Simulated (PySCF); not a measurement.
# Checking a proposed structure

A compound C5H8O2Si gives the data below (simulated from a calculation) and was assigned the structure `Cc1ccc(O[SiH3])o1`.

$^{13}$C{$^{1}$H} NMR (computed): δ 159.0 (C), 146.7 (CH), 108.7 (CH), 78.3 (CH), 26.6 (CH2).

$^{1}$H NMR (400 MHz, computed): δ 6.39 (d, 1H), 4.91 (m, 1H), 4.82 (s, 3H), 4.06 (t, 1H), 3.17 (m, 2H).

[PySCF: PBE0/pcSseg-1 with gauge-including orbitals; geometry from GFN2-xTB; no relativistic terms; one conformer; fast rotation and ring inversion assumed for equivalent nuclei; no solvent model]

References, each an isolated molecule treated in the same way: $^{1}$H (31.72 ppm), $^{13}$C (186.93 ppm) vs TMS.

(1) Compare with the shifts computed for the proposed structure, pairing carbons in order of shift.

(2) Which isomer fits?

## Answers

(1) Numbering as in the mapped SMILES `[CH3:1][c:2]1[cH:3][cH:4][c:5]([O:6][SiH3:7])[o:8]1`; H(Xn) means a hydrogen on atom n.

```csv
atom,computed for proposal,given list,difference
C5,162.6,159.0,+3.6
C2,145.3,146.7,-1.4
C3,115.5,108.7,+6.8
C4,90.8,78.3,+12.5
C1,16.4,26.6,-10.2
```

The rms difference is 8.1 ppm and the largest +12.5 ppm at C4 (aromatic CH). The carbon types in order of shift don't match either: C, C, CH, CH, CH3 for the proposal against C, CH, CH, CH, CH2 in the data. The proposal doesn't fit.

(2) SMILES [SiH3]OC1=CCC=CO1.

- Carbon types of the structure: 1 × C, 3 × CH, 1 × CH2, leaving 3 H on heteroatoms.
- δC 159.0, 146.7: alkene carbon bearing oxygen; an sp2 carbon further deshielded by the attached heteroatom.
- δC 108.7, 78.3: β carbon of an enol-ether or enamine type C=C; the O or N lone pair pushes π density onto this β carbon and shields it.
- δH 6.39: hydrogen on an alkene carbon bearing oxygen; attached to an sp2 carbon and in the plane of the double bond.
- δH 4.91, 4.06: hydrogen on a β carbon of an enol-ether or enamine type C=C; lone-pair donation from O or N shields it, upfield of ordinary alkene protons.

The data come from this structure; uniqueness wasn't tested.

Shifts are as computed. Against solution values, carbons near 30 ppm lie about +3 ppm off and those near 130 ppm about +5 ppm (rms about the fit 2.1 ppm; single classes can miss by 10 ppm). Of 1328 compounds with measured shifts, 309 miss one by over three times the rms of a fit or turn the order of signals round; such compounds aren't used in these exercises. Signals without a measured value on file couldn't be tested in this way; 1H shifts scatter by 0.2 ppm about their fit, and single ones miss by 0.5 ppm. No couplings were computed; multiplicities are counted from neighbouring protons, with m where these are inequivalent, close in shift, in a saturated or five-membered ring or joined by F or P, and br s for small geminal =CH2 splittings.

Of two timed runs behind this (PBE0/pcSseg-1 NMR shielding; inputs of 16 atoms), the shorter took 24 s of wall time and the longer 54 s, on one thread of Arm Neoverse N1 or Arm Neoverse V1. The hosts were shared with other jobs, which can slow a run.
